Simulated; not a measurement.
Compare A (`BCOC(F)F`) with its isomer B (`CCOB(F)F`).

Program: an electronic-structure code. Geometries: PBE0-D4/def2-TZVP. ΔE: electronic, gas phase. CCSD(T)/CBS is the MP2 limit (def2-TZVPP, def2-QZVPP) plus CCSD(T) − MP2 in def2-TZVPP, frozen cores. DFT in def2-TZVPP. B3LYP here is the variant with VWN-RPA as its local correlation; programs differ in this. Each species was taken in one conformer, which may not be the lowest.

Task: Which is lower in electronic energy at CCSD(T)/CBS, and by how much? (Estimate.)

Result: The calculation gave: B, by 135.9 kcal/mol.

Task: Give E(B) − E(A) in kcal/mol with r2SCAN-D4, PBE0-D4, LDA (SPW92), B3LYP-D4, MP2/def2-TZVPP, HF/def2-TZVPP, CCSD(T)/def2-SVP. (An estimate is asked.)

Result: the program gave: r2SCAN-D4 -133.0, PBE0-D4 -131.6, LDA (SPW92) -130.4, B3LYP-D4 -133.4, MP2/def2-TZVPP -138.8, HF/def2-TZVPP -135.0, CCSD(T)/def2-SVP -138.6. None reverses the order clearly.

Task: Does the order hold for the free energy at 298.15 K (harmonic terms from PBE0-D4)? (An estimate is asked.)

Result: the program gave: Yes: G(B) − G(A) = -132.6 kcal/mol, for one conformer each. Modes under 60 cm⁻¹, often nearly free rotors, make the harmonic entropy too high.

Largest T1 diagnostic: 0.012.

From PBE to PBE0 (25 % exact exchange), in def2-TZVPP and without D4, E(B) − E(A) moves by −2.5 kcal/mol. Leaving LDA and LC-ωPBE aside and taking each functional with its dispersion term where it has one, the values, not all of them listed here, spread over 7.2 kcal/mol, from BHLYP-D4 to revPBE-D4. LDA lies −1.3 kcal/mol from PBE without D4.

Wall times of runs on species here (11 atoms): revPBE-D4/def2-TZVPP single point (2 runs), 1.6 to 3.1 s each; BHLYP-D4/def2-TZVPP single point (2 runs), 2.6 to 5.5 s each; CCSD(T)/def2-SVP single point (2 runs), 7.5 to 14 s each; CCSD(T)/def2-TZVPP single point (2 runs), 3.4 to 6.7 min each. They ran on 4 threads of Arm Neoverse N1 or Arm Neoverse V2. The hosts were shared, so the times are rough. The program was a development build.
